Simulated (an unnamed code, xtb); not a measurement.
PBE against PBE0 for CH7Si2 (SMILES [SiH3][CH][SiH3]), multiplicity 2. Each level is taken at its own relaxed geometries (xtb for GFN2-xTB; the unnamed code for the rest; where no basis is named, def2-TZVP; DFT functionals carry a dispersion term only where D3 is named).

The structure compared is the lowest at PBE0 among those that both levels reach and that pass the checks made (modes over 15 cm⁻¹, clear bonding, no singlet with degenerate open orbitals and, where defined, T1 under 0.022 for singlets or 0.03 for open shells and <S²> within 0.1 of the pure value). Its geometry at PBE:

```xyz
10

Si     1.6207     0.0701     0.3945
C      0.0888    -0.4050    -0.5310
Si    -1.6559     0.1052    -0.1789
H      2.3068    -1.1491     0.9380
H      2.5969     0.7534    -0.5178
H      1.2936     0.9865     1.5287
H      0.2323    -1.0720    -1.3916
H     -1.7160     1.0086     1.0101
H     -2.5141    -1.0983     0.0809
H     -2.2449     0.8176    -1.3613
```
Charge 0, spin multiplicity 2.

```
quantity                                                      GFN2-xTB    PBE  PBE0
------------------------------------------------------------  --------  -----  ----
Cs saddle (mode on H atoms) above the C2v minimum (kcal/mol)         -    0.3     ?
mean C–H bond (Å)                                                1.084  1.098     ?
mean C–Si bond (Å)                                               1.859  1.852     ?
mean Si–H bond (Å)                                               1.467  1.499     ?
highest mode (cm⁻¹)                                               3016   3053     ?
harmonic zero-point energy (kcal/mol)                            37.86  38.52     ?
```

### Question
Estimate the withheld PBE0 values from the levels shown.

### Answer

- Cs saddle (mode on H atoms) above the C2v minimum (kcal/mol), PBE0: 0.2
- mean C–H bond (Å), PBE0: 1.091
- mean C–Si bond (Å), PBE0: 1.846
- mean Si–H bond (Å), PBE0: 1.489
- highest mode (cm⁻¹), PBE0: 3137
- harmonic zero-point energy (kcal/mol), PBE0: 39.80

PBE − PBE0: Cs saddle (mode on H atoms) above the C2v minimum (kcal/mol) 0.0; mean C–H bond (Å) +0.007; mean C–Si bond (Å) +0.006; mean Si–H bond (Å) +0.010; highest mode (cm⁻¹) -84; harmonic zero-point energy (kcal/mol) -1.28.

A dash: that level gave no like point that passes the checks.

Energy differences are electronic, without zero-point terms. The ab initio and DFT runs are unrestricted. Only some starts were tried; other isomers or loose complexes may lie lower. Modes are matched by rank, not by symmetry. 

PBE0 is itself an approximate functional, so these are differences between two approximations. Differences are taken before rounding.
Like structures have the same bonds, angles within 12° and torsions within 30°; open shells and d-metal species must also agree within 0.045 Å and 12 % in the top mode, and such a diatomic may not be both longer by over 0.015 Å and stiffer by over 3 % at one level, to screen out the grossest mismatches of electronic state.
GFN2-xTB: This xTB method has no spin polarisation; the multiplicity only sets the occupations.
Bonds are judged by distance (1.2 times the sum of covalent radii, 1.32 for bridging hydrogen, 1.5 where pieces are held stiffly; atoms across a flat four-ring of two O, N, S or halogen bridges, and doubly bridged s-block atoms, are not joined).
